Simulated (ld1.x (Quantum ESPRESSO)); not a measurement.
Fr (Z = 87): RRKJ pseudisation with PBE, non-relativistic reference atom.

francium (Fr), norm-conserving RRKJ (Kleinman–Bylander form), made with ld1.x (Quantum ESPRESSO) 7.5 (PBE, non-relativistic). Core [Xe] 4f14 5d10, reference 6s2 6p6 6d0 7s1 7p0. Waves: 6s (bound): rc 2.50 bohr; 6p (bound): rc 3.80 bohr; 6d (bound, empty): rc 3.40 bohr; 5f channel at 0.35 Ry: rc 3.20 bohr. Local part: all-electron potential smoothed inside 2.05 bohr (lloc = -2). Core correction: a·sin(br)/r model core, default radius (core density twice the valence density).

Occupied shells without a wave of their own: 7s. They enter only through the test configuration that unscreens the potential, and ld1.x also counts them in the model core charge.

All-electron outer shells of the reference configuration (PBE, non-relativistic, ld1.x):

```
shell  level (eV)  outermost node (bohr)  outermost maximum (bohr)
   5p     -135.41                   0.47                      0.82
   5d      -64.20                   0.47                      0.90
   6s      -22.75                   0.99                      1.77
   6p      -12.59                   1.05                      2.01
   7s       -1.95                   2.39                      5.25
   7p       -0.80                   2.86                      6.92
   6d       -0.79                   1.26                      3.27
```

**Question.** Does the generator finish with these settings?

**Answer.** No. ld1.x (Quantum ESPRESSO) 7.5 stopped with "compute_phi: phi has nodes before r_c": the RRKJ expansion in Bessel functions gave a pseudo-wave with a node inside its radius. Before that it printed "This function has    1 nodes for 0 < r <    2.482".

Timing: the run behind this lasted 0.16 s of wall time on one thread (processor not recorded).
